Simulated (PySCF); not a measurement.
Cl3Ga, singlet, geometry from GFN2-xTB (such geometries of metal compounds can be far from the true shape).

Input for PySCF:
```python
from pyscf import gto, scf

mol = gto.Mole()
mol.atom = '''
    Ga    0.00000000    0.00000000   -0.00000000
    Cl   -1.75999983   -1.10581726   -0.20820478
    Cl    0.10032532    1.95214694   -0.73677512
    Cl    1.65967451   -0.84632969    0.94497990
'''
mol.basis = 'def2-sv(p)'
mol.verbose = 5
mol.build()

mf = scf.RHF(mol)
mf.kernel()
mf.analyze()
```

Problem. Predict the number of basis functions from PySCF with HF/def2-SV(P).

Solution. 86

Problem. Give the total energy at the level HF/def2-SV(P).

Solution. -3301.2477 Eh

Problem. What is the computed HOMO-LUMO gap (HF/def2-SV(P))?

Solution. 14.45 eV
